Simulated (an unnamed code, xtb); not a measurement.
Bond length: GFN2-xTB against PBE0 for 6 species with C–Si bonds (Å; each level at its own relaxed geometries; xtb for GFN2-xTB; the unnamed code for the rest; where no basis is named, def2-SVP; DFT functionals carry a dispersion term only where D3 is named).

| species | quantity | GFN2-xTB |
|---|---|---|
| 1,3,5-trisilacyclohexane, singlet | mean C–Si bond | 1.900 |
| Si(Vi)(OMe)3, singlet | mean C–Si bond | 1.885 |
| bis(trichlorosilyl)methane, singlet | mean C–Si bond | 1.913 |
| bis(trimethylsilyl) sulfide, singlet | mean C–Si bond | 1.904 |
| HMDS, singlet | mean C–Si bond | 1.906 |
| Si(Me)3(NMe2), singlet | mean C–Si bond | 1.909 |

### Question
Predict the sign and size of the difference between GFN2-xTB and PBE0 for these rows.

### Answer
Over these rows GFN2-xTB lies above PBE0 in 6 and below it in 0. Mean signed difference +0.028 Å (median +0.024), mean absolute 0.028 Å. Range: +0.013 (1,3,5-trisilacyclohexane, singlet) to +0.052 (bis(trichlorosilyl)methane, singlet); nearest: 1,3,5-trisilacyclohexane, singlet.

| species | quantity | GFN2-xTB | PBE | PBE0 | GFN2-xTB − PBE0 |
|---|---|---|---|---|---|
| 1,3,5-trisilacyclohexane, singlet | mean C–Si bond | 1.900 | 1.899 | 1.886 | +0.013 |
| Si(Vi)(OMe)3, singlet | mean C–Si bond | 1.885 | 1.862 | 1.852 | +0.033 |
| bis(trichlorosilyl)methane, singlet | mean C–Si bond | 1.913 | 1.876 | 1.861 | +0.052 |
| bis(trimethylsilyl) sulfide, singlet | mean C–Si bond | 1.904 | 1.893 | 1.880 | +0.024 |
| HMDS, singlet | mean C–Si bond | 1.906 | 1.896 | 1.884 | +0.023 |
| Si(Me)3(NMe2), singlet | mean C–Si bond | 1.909 | 1.897 | 1.885 | +0.025 |

PBE0 is itself an approximate functional, so these are differences between two approximations. How the rows were picked: each rests on the lowest structure that PBE0 found for a species, here main-group singlets alone whose bonds of this kind lie within 0.06 Å of each other, and only if it has the bonds drawn (isomer and cluster sets apart). 7 such values of this class stand on points that pass the checks (modes over 15 cm⁻¹, clear bonding, no singlet with degenerate open orbitals and, where defined, T1 under 0.022 for singlets or 0.03 for open shells and <S²> within 0.1 of the pure value); species with a large T1 in CCSD(T) are not taken. For 6 of them GFN2-xTB reaches like points (same bonds, angles within 12°, torsions within 30°, angle sums at three-coordinate atoms within 8°) that pass too; the other 1 are left out, so the spread may be understated. All of them are shown. Differences are taken before rounding.
